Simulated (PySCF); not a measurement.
Ga(F)2(OH)(OH2) (F2GaH3O2), SMILES O.[OH][Ga]([F])[F] (of its parts, which are bonded in the computed structure), neutral, multiplicity 1.

Geometry optimised at PBE0-D3(BJ)/def2-SVP. The structure was generated by enumeration; whether it is a known compound was not checked. Other conformers were not sampled.

Two levels are set side by side: TDDFT-PBE/def2-SVPD (PySCF) and TDDFT-B3LYP/def2-SVPD (PySCF). Vertical, same geometry. The lowest singlet is HOMO→LUMO 99 % with PBE and HOMO→LUMO 97 % with the other functional; states are paired by order. Differences are taken from unrounded values.

```csv
quantity,TDDFT-B3LYP
lowest singlet excitation (eV),6.38
lowest triplet excitation (TDA) (eV),6.04
first bright state (f over 0.05) (eV),7.15
its oscillator strength,0.07
```

Question: What does TDDFT-PBE give, and how far is it from TDDFT-B3LYP? (An estimate is asked for; the answer gives what the named calculation found.)

Answer: 
```csv
quantity,TDDFT-PBE,TDDFT-PBE minus TDDFT-B3LYP
lowest singlet excitation (eV),5.60,-0.79
lowest triplet excitation (TDA) (eV),5.33,-0.71
first bright state (f over 0.05) (eV),7.65,0.50
its oscillator strength,0.06,-0.02
```

Functionals without exact exchange tend to place singlet excitations lower, as here. Differences between two approximate levels are no errors against the true value.

Rough cost on one machine, each run with all the roots and properties that it gave: TDDFT-B3LYP against TDDFT-PBE about 4 times.
